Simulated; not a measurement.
Ds, 110 electrons, occupied as [Rn] 5f14 6d9 7s0.5 7p0.5 (fractional occupations, a model configuration).

Calculated with a radial shooting solver on a logarithmic mesh with Libxc functionals: Dirac Kohn-Sham, PBE, spin-unpolarised, spherical densities, finite nucleus; open shells fill j = l - 1/2 first; Fermi nuclear charge, rms radius 6.05 fm (estimated from 0.836 A^(1/3) + 0.57 fm).

Energy parts (hartree):
part                        energy
total                  -45061.8388
kinetic                 63026.8110
electron-nucleus      -123599.8093
Hartree                 16188.7412
exchange-correlation     -677.5818

Orbitals (lengths in bohr, moments of r in powers of bohr; <r^-3> diverges for s and p1/2):
orbital  occ.  eigenvalue (hartree)      <r^2>   <1/r>       <r^4>  <r^-3>
1s1/2       2             -6695.421  0.0001504   177.5   7.021e-08       -
2s1/2       2             -1347.945   0.002141   47.25   8.527e-06       -
2p1/2       2             -1312.757   0.001388   47.81   4.481e-06       -
2p3/2       4             -953.1882   0.002537   28.13  0.00001274   69090
3s1/2       2             -358.9833    0.01411   16.63   0.0003064       -
3p1/2       2             -341.7069    0.01234   16.67   0.0002478       -
3p3/2       4             -255.1627    0.01831   11.44   0.0005259   18610
3d3/2       4             -227.9033    0.01342   11.34   0.0003176    3368
3d5/2       6             -212.7683    0.01495   10.53   0.0003852    2277
4s1/2       2             -101.1867    0.06356   7.087    0.005782       -
4p1/2       2             -92.75871    0.06174   7.011    0.005585       -
4p3/2       4             -68.29652    0.08598   5.230     0.01069    5407
4d3/2       4             -55.11919    0.08191   5.062     0.01020   953.7
4d5/2       6             -51.08965    0.08887   4.774     0.01195   622.0
4f5/2       6             -33.77523    0.07670   4.557    0.009956   168.1
4f7/2       8             -32.59927    0.07977   4.449     0.01072   152.8
5s1/2       2             -25.52720     0.2481   3.264     0.08549       -
5p1/2       2             -21.80062     0.2582   3.162     0.09399       -
5p3/2       4             -14.91725     0.3571   2.471      0.1798    1513
5d3/2       4              -9.47424     0.4076   2.265      0.2442   239.0
5d5/2       6              -8.48905     0.4437   2.146      0.2897   152.4
5f5/2       6              -2.14537     0.6487   1.751      0.7241   29.22
5f7/2       8              -1.94856     0.6824   1.704      0.8071   25.99
6s1/2       2              -4.31843      1.068   1.427       1.609       -
6p1/2       2              -3.02399      1.240   1.312       2.229       -
6p3/2       4              -1.68439      1.895   1.009       5.331   271.1
6d3/2       4              -0.28639      3.951  0.7137       29.38   23.11
6d5/2       5              -0.19736      4.863  0.6485       47.33   13.01
7s1/2     0.5              -0.31013      7.941  0.4848       101.3       -
7p1/2     0.5              -0.09718      15.41  0.3550       442.5       -
7p3/2       0              -0.03319      35.38  0.2338        2464   9.506

The highest occupied level is 7p1/2 at -2.644 eV. The electron density at the nucleus is 2.917e+07 e/bohr^3. Summed over all electrons, <r^2> = 82.92 bohr^2, which gives a Langevin (diamagnetic) susceptibility term of -65.7 x 10^-6 cm^3/mol.

Time and hardware: the calculation behind this needed 0.2 s (wall time) on one thread (processor not recorded).
